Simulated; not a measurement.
Input:
A basis named .json is the Basis Set Exchange file of that set.

Input:
```yaml
crystal:
  periodic: [false, false, false]
  atoms:
    - {symbol: Si, position_ang: [0.07258649, -0.41862332, 0.20538925]}
    - {symbol: O, position_ang: [-0.18230483, 1.05176462, -0.29647378]}
    - {symbol: H, position_ang: [-0.94504931, -1.47873300, -0.25148890]}
    - {symbol: H, position_ang: [1.38727705, -1.07465746, -0.25217031]}
basis:
  gaussian:
    orbitals: aug-cc-pV_T+d_Z.json
    fitting: {mean_field: def2-universal-jkfit, correlation: aug-cc-pVTZ-RIFIT.json}
total_charge: -1
magnetization: {spin_polarized: true, initial_magnetization: 1}
correlation: {method: mp2, electrons: outside_noble_gas}
```

Predict the final energy.

-365.38149 Eh (RI-MP2/aug-cc-pV(T+d)Z). The basis has 147 functions.
